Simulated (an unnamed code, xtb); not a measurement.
One start relaxed at several levels (xtb for GFN2-xTB, else the unnamed code in def2-TZVP; the unnamed code runs restricted): C4H7F (intended: SMILES C/C=C(/C)F), torsions set: H6-C1-C2-C3 = 0 deg, F5-C3-C4-H10 = -120 deg.

```xyz
12

C      0.0333     1.7648    -0.7766
C      0.4587     0.4655    -0.1637
C     -0.4342    -0.4769     0.1717
C      0.0146    -1.7687     0.7834
F     -1.7630    -0.2714    -0.0398
H     -1.0713     1.7885    -0.8875
H      0.3602     2.6115    -0.1366
H      0.4961     1.8750    -1.7796
H      1.5181     0.2935     0.0086
H      0.5491    -1.5707     1.7361
H      0.7028    -2.2972     0.0902
H     -0.8646    -2.4138     0.9939
```
Charge 0, spin multiplicity 1.

The start has about Cs symmetry, which a relaxation tends to keep; saddle points are then followed down their imaginary modes, and whether a run stops on one can hang on numerical noise. Bonds are judged by distance (1.2 times the sum of covalent radii, 1.32 for bridging hydrogen, 1.5 where pieces are held stiffly; atoms across a flat four-ring of two O, N, S or halogen bridges, and doubly bridged s-block atoms, are not joined).

```
level               first stationary point  lowering from it (kcal/mol)  final structure  point group   C–C bonds (Å)  C–F bonds (Å)   C–H bonds (Å)  lowest mode (cm⁻¹)  rough cost (core-s, shared machine)
-----------  -----------------------------  ---------------------------  ---------------  -----------  --------------  -------------  --------------  ------------------  -----------------------------------
GFN2-xTB     first-order saddle, 125i cm⁻¹                          0.9       same bonds           Cs  1.323 to 1.493          1.361  1.079 to 1.090                 124                                    -
PBE0-D3(BJ)  first-order saddle, 214i cm⁻¹                          2.5       same bonds           Cs  1.324 to 1.489          1.352  1.085 to 1.094                 137                                  800
```
